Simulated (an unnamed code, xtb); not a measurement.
**C3HF3N2S: 7 structures ranked**

7 gas-phase structures of C3HF3N2S, from a drawn sample of its isomers (lower ones may exist). Each was relaxed with GFN2-xTB:

A. `Fc1nnsc1C(F)F`, a singlet
B. `Fc1nsc(C(F)F)n1`, a singlet
C. `FC(F)(F)c1ncns1`, a singlet
D. `FC(F)(F)c1cnsn1`, a singlet
E. `FC(F)(F)c1cnns1`, a singlet
F. `FC(F)(F)c1csnn1`, a singlet
G. `FC(F)(F)c1nncs1`, a singlet

**Question.** Estimate their order in r2SCAN-D4/def2-SVP energy at these geometries, lowest first.

**Answer.** Calculated order at r2SCAN-D4/def2-SVP: C (0.000), D (0.158), B (0.360), G (0.581), F (0.761), E (0.841), A (1.483) eV.

Energies above the lowest of each column, in eV; the last columns are at PBE-D3(BJ)/def2-SVP geometries and were run for some of them only (a dash: not run or not comparable):

```json
{"structure": "C", "GFN2-xTB": "0.033", "HF/STO-3G": "0.000", "r2SCAN-D4/def2-SVP": "0.000", "PBE-D3(BJ)/def2-SVP": "0.000", "CCSD(T)/def2-SVP + ΔMP2/def2-TZVPP": "0.000"}
{"structure": "D", "GFN2-xTB": "0.041", "HF/STO-3G": "0.174", "r2SCAN-D4/def2-SVP": "0.158", "PBE-D3(BJ)/def2-SVP": "0.177", "CCSD(T)/def2-SVP + ΔMP2/def2-TZVPP": "0.061"}
{"structure": "B", "GFN2-xTB": "0.000", "HF/STO-3G": "0.205", "r2SCAN-D4/def2-SVP": "0.360", "PBE-D3(BJ)/def2-SVP": "0.369", "CCSD(T)/def2-SVP + ΔMP2/def2-TZVPP": "0.351"}
{"structure": "G", "GFN2-xTB": "0.626", "HF/STO-3G": "0.336", "r2SCAN-D4/def2-SVP": "0.581", "PBE-D3(BJ)/def2-SVP": "0.582", "CCSD(T)/def2-SVP + ΔMP2/def2-TZVPP": "–"}
{"structure": "F", "GFN2-xTB": "0.697", "HF/STO-3G": "0.518", "r2SCAN-D4/def2-SVP": "0.761", "PBE-D3(BJ)/def2-SVP": "0.663", "CCSD(T)/def2-SVP + ΔMP2/def2-TZVPP": "–"}
{"structure": "E", "GFN2-xTB": "0.726", "HF/STO-3G": "0.638", "r2SCAN-D4/def2-SVP": "0.841", "PBE-D3(BJ)/def2-SVP": "0.724", "CCSD(T)/def2-SVP + ΔMP2/def2-TZVPP": "–"}
{"structure": "A", "GFN2-xTB": "0.920", "HF/STO-3G": "1.021", "r2SCAN-D4/def2-SVP": "1.483", "PBE-D3(BJ)/def2-SVP": "–", "CCSD(T)/def2-SVP + ΔMP2/def2-TZVPP": "–"}
```

CCSD(T)/def2-SVP + ΔMP2/def2-TZVPP puts C lowest of those it was run on; GFN2-xTB picks B. Flexible structures stand in one conformer each, not always the lowest. Frequencies (GFN2-xTB) were run for B, C, D alone. The ΔMP2 step shifts differences by up to 0.131 eV, which makes them less sure. ΔMP2 is the change of the MP2 energy from the smaller to the larger basis.

Over these structures GFN2-xTB departs from r2SCAN-D4/def2-SVP by 0.170 eV on average once a common shift is removed. The r2SCAN-D4/def2-SVP energy: about 0.82 s on a shared host (unnamed code).

Hardware for the timed runs behind this: 4 threads of Intel Xeon 6975P-C (Granite Rapids). The machines were shared, and the unnamed code was a development build.
